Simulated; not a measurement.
Values are calculated unless marked as measured or tabulated.
Neutral moscovium, 115 electrons, occupied as [Rn] 5f14 6d10 7s2 7p3 (a chosen configuration; the ground configuration is not known).

Level of theory: scalar-relativistic Kohn-Sham, SCAN, spin-polarised, spherical densities, finite nucleus; open shells are filled with parallel spins first (spin-orbit coupling, left out, can overturn this in heavy ions); meta-GGA in the generalised Kohn-Sham scheme; Fermi nuclear charge, rms radius 6.1 fm (estimated from 0.836 A^(1/3) + 0.57 fm) (a radial shooting solver on a logarithmic mesh with Libxc functionals).

Energy parts (hartree):
part                        energy
total                  -50434.2227
kinetic                 68449.5140
electron-nucleus      -135920.6842
Hartree                 17756.1829
exchange-correlation     -719.2353

Orbitals (lengths in bohr, moments of r in powers of bohr):
orbital,occ.,eigenvalue (hartree),<r>,<r^4>
1s up,1,-7608.859,0.009298,5.219e-08
1s down,1,-7608.858,0.009298,5.219e-08
2s up,1,-1572.298,0.03908,6.214e-06
2s down,1,-1572.297,0.03908,6.214e-06
2p up,3,-1156.759,0.04012,8.051e-06
2p down,3,-1156.758,0.04012,8.051e-06
3s up,1,-425.1124,0.1024,0.0002229
3s down,1,-425.1115,0.1024,0.0002229
3p up,3,-314.5015,0.1131,0.0003484
3p down,3,-314.5006,0.1131,0.0003484
3d up,5,-251.0044,0.1048,0.0002852
3d down,5,-251.0036,0.1048,0.0002852
4s up,1,-123.6447,0.2185,0.004144
4s down,1,-123.6439,0.2185,0.004145
4p up,3,-87.87702,0.2476,0.006992
4p down,3,-87.87646,0.2476,0.006992
4d up,5,-63.64897,0.2561,0.008562
4d down,5,-63.64822,0.2561,0.008562
4f up,7,-41.72054,0.2426,0.007665
4f down,7,-41.71964,0.2426,0.007665
5s down,1,-33.10880,0.4301,0.05901
5s up,1,-33.10842,0.4301,0.05898
5p down,3,-21.18093,0.4999,0.1097
5p up,3,-21.17817,0.4999,0.1097
5d down,5,-12.23652,0.5612,0.1843
5d up,5,-12.23409,0.5612,0.1841
6s down,1,-6.44950,0.8665,0.9729
6s up,1,-6.43855,0.8646,0.9607
5f up,7,-4.12459,0.6552,0.4002
5f down,7,-4.12335,0.6552,0.4015
6p down,3,-3.16934,1.082,2.436
6p up,3,-3.14691,1.080,2.425
6d down,5,-0.80225,1.456,9.372
6d up,5,-0.79844,1.480,10.50
7s up,1,-0.69266,2.119,39.43
7s down,1,-0.64979,2.038,32.41
7p up,3,-0.19206,3.185,216.2

The highest occupied level is 7p up at -5.226 eV. The density falls to 0.001 e/bohr^3 at r = 4.86 bohr. The electron density at the nucleus is 5.382e+07 e/bohr^3 (large components only). Spin moment in Bohr magnetons: 3. Summed over all electrons, <r^2> = 93.67 bohr^2, which gives a Langevin (diamagnetic) susceptibility term of -74.2 x 10^-6 cm^3/mol. The spin density at the nucleus is -323.0 e/bohr^3 (1s -4.3, 2s 1.7, 3s 3.6, 4s 4.9, 5s 19.1, 6s 68.7, 7s -416.7).

Cost: the run behind this took 0.56 s of wall time on one thread (processor not recorded).
